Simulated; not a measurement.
The numbers below are computed, except where a source is named.
All-electron atom: Rn9+ in [Xe] 4f14 5d(3/2: 4, 5/2: 5). Level of theory: Dirac Kohn-Sham, relativistic LDA (MacDonald-Vosko exchange, VWN5 correlation), spin-unpolarised, spherical densities, finite nucleus; Fermi nuclear charge, rms radius 5.6915 fm (a radial shooting solver on a logarithmic mesh with Libxc functionals).

Unscreened Slater integrals over Kohn-Sham orbitals (eV). Large and small components are both included.

| integral | value |
|---|---|
| F0(5d5/2,5d5/2) | 23.693 |
| F2(5d5/2,5d5/2) | 12.643 |
| F4(5d5/2,5d5/2) | 8.6041 |
| F0(5d5/2,5d3/2) | 23.997 |
| F2(5d5/2,5d3/2) | 12.786 |
| G2(5d5/2,5d3/2) | 12.759 |
| G4(5d5/2,5d3/2) | 8.6837 |
| F0(5d5/2,5p3/2) | 25.418 |
| F2(5d5/2,5p3/2) | 13.345 |
| G1(5d5/2,5p3/2) | 16.678 |
| G3(5d5/2,5p3/2) | 10.512 |
| F0(5d5/2,5p1/2) | 26.280 |
| G3(5d5/2,5p1/2) | 9.7525 |
| F0(5d3/2,5d3/2) | 24.317 |
| F2(5d3/2,5d3/2) | 12.958 |
| F0(5d3/2,5p3/2) | 25.816 |
| F2(5d3/2,5p3/2) | 13.648 |
| G1(5d3/2,5p3/2) | 17.229 |
| G3(5d3/2,5p3/2) | 10.863 |
| F0(5d3/2,5p1/2) | 26.739 |
| G1(5d3/2,5p1/2) | 16.325 |
| F0(5p3/2,5p3/2) | 27.704 |
| F2(5p3/2,5p3/2) | 14.982 |
| F0(5p3/2,5p1/2) | 28.918 |
| G2(5p3/2,5p1/2) | 15.022 |
| F0(5p1/2,5p1/2) | 30.394 |

Run time: the calculation behind this needed 0.13 s on one thread (processor not recorded).
